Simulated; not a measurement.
`[NH2][In]([OH])[C](=O)O` + CH₄ → `[CH3][In]([NH2])[OH]` + `O=CO`  (formal exchange of groups at the In–C bond)

Computed with an electronic-structure code on PBE0-D4/def2-TZVP structures; ΔE is electronic, products minus reactants. CCSD(T)/CBS adds triple-zeta CCSD(T) − MP2 to the extrapolated MP2 energy (def2 sets, frozen cores). This one scheme is used for every species. Functionals use def2-TZVPP. def2 core potentials past Kr. For In outer-core shells are correlated without core-valence functions, which leaves a few kJ/mol of doubt a bond. Each species was taken in one conformer, which may not be the lowest.

```csv
level,ΔE (eV)
LC-ωPBE,0.02
MP2/CBS(def2),-0.02
```

Question: What does CCSD(T)/CBS give? (An estimate is asked.)

Answer: Computed: +0.01 eV. The listed levels differ from it by 0.01, -0.03 eV.

Largest T1 diagnostic among the species: 0.017.

From BLYP to BHLYP (50 % exact exchange), in def2-TZVPP and without D4, ΔE moves by −0.13 eV. At CCSD(T), def2-SVP lies +0.07 eV from the extrapolated value and def2-TZVPP +0.01 eV. Leaving LDA and LC-ωPBE aside and taking each functional with its dispersion term where it has one, the values, not all of them listed here, spread over 0.17 eV, from PBE-QIDH to BLYP-D4.

CCSD(T)/CBS has its own doubt, a few kJ/mol and more with outer-core shells, so smaller differences from it don't rank the levels.

Wall-clock times of runs on species here (5 to 10 atoms): BLYP-D4/def2-TZVPP single point (4 runs), 0.25 to 4.2 s each on 2 to 4 threads; PBE0-D4/def2-TZVP vibrational analysis (4 runs), 1.7 s to 1.7 min each on 2 to 4 threads, plus one NVIDIA H100 GPU for one of the runs. They ran on various AMD EPYC and Arm Neoverse processors (where recorded). Some hosts and some GPUs were shared, so the times are rough. The program was a development build.
